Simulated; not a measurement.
`CNBN` + HCl → `CNBCl` + NH₃  (ligand exchange at a B–N bond)

Calculated with an electronic-structure code (gas phase, PBE0-D4/def2-TZVP geometries, no zero-point term in ΔE). CCSD(T)/CBS adds triple-zeta CCSD(T) − MP2 to the extrapolated MP2 energy (def2 sets, frozen cores). This one scheme is used for every species. Functionals use def2-TZVPP. B3LYP here is the variant with VWN-RPA as its local correlation; programs differ in this. HSE06 is defined as in plane-wave codes. Each species was taken in one conformer, which may not be the lowest.

`CNBN`:

Cartesian coordinates in Å:
```
C 1.713 0.194 0.196
N 0.396 0.108 -0.381
B -0.793 -0.151 0.323
N -2.056 -0.223 -0.303
H 2.395 -0.560 -0.212
H 2.169 1.178 0.043
H 1.640 0.027 1.272
H 0.374 0.252 -1.378
H -0.730 -0.318 1.511
H -2.214 -0.099 -1.287
H -2.893 -0.409 0.217
```

HCl:

Z-matrix (Å, degrees):
```
Cl
H 1 1.279
```

`CNBCl`:

Cartesian coordinates in Å:
```
C 0.657 0.958 0.285
N -0.337 -0.088 0.337
B -0.522 -1.079 -0.606
Cl -1.799 -2.283 -0.372
H 0.194 1.949 0.271
H 1.335 0.909 1.142
H 1.248 0.846 -0.624
H -0.936 -0.067 1.149
H 0.161 -1.145 -1.581
```

NH₃:

Z-matrix (Å, degrees):
```
N
H 1 1.013
H 1 1.013 2 107.1
H 1 1.013 2 107.1 3 -114.5
```

Question: Is it downhill or uphill in electronic energy at CCSD(T)/CBS, and by how much? (Estimate.)

Answer: Computed: Downhill: ΔE = -7.6 kJ/mol.

Question: What do these levels give: revPBE-D4, B97M-V, r2SCANh-D4, r2SCAN0-D4, revPBE, r2SCAN, B3LYP, HSE06, MP2/def2-TZVPP, SCS-MP2/def2-QZVPP, HF/CBS(def2), CCSD/CBS(def2)? (Best estimate.)

Answer: The calculation gave: revPBE-D4 -8.5, B97M-V -9.1, r2SCANh-D4 -6.6, r2SCAN0-D4 -5.7, revPBE -10.0, r2SCAN -7.3, B3LYP -3.0, HSE06 -5.8, MP2/def2-TZVPP -9.2, SCS-MP2/def2-QZVPP -8.2, HF/CBS(def2) -2.5, CCSD/CBS(def2) -5.7 kJ/mol.

Largest T1 diagnostic among the species: 0.011.

At CCSD(T), def2-SVP lies +3.5 kJ/mol from the extrapolated value and def2-TZVPP +0.9 kJ/mol. Leaving LDA and LC-ωPBE aside and taking each functional with its dispersion term where it has one, the values, not all of them listed here, spread over 9.4 kJ/mol, from B97M-V to CAM-B3LYP-D4. LDA lies +9.9 kJ/mol from PBE without D4. In def2-TZVPP, CCSD(T) changes the Hartree–Fock value by −3.4 kJ/mol (the triples alone add −1.8 kJ/mol) and MP2 changes it by −6.0 kJ/mol.

Wall-clock times of runs on species here (2 to 11 atoms): revPBE-D4/def2-TZVPP single point (4 runs), 0.2 to 2.8 s each; LC-wPBE/def2-TZVPP single point (2 runs), 0.75 to 3.1 s each; B3LYP-D4/def2-TZVPP single point (4 runs), 0.25 to 5.5 s each; r2SCANh-D4/def2-TZVPP single point (4 runs), 0.6 to 6 s each; PBE0-D4/def2-TZVP relaxation (4 runs), 0.65 to 27 s each; PBE0-D4/def2-TZVP vibrational analysis (4 runs), 1.5 s to 2.6 min each. They ran on 2 threads of AMD EPYC 7R13 or Arm Neoverse V1 (where recorded). Some hosts were shared, and the program was a development build.
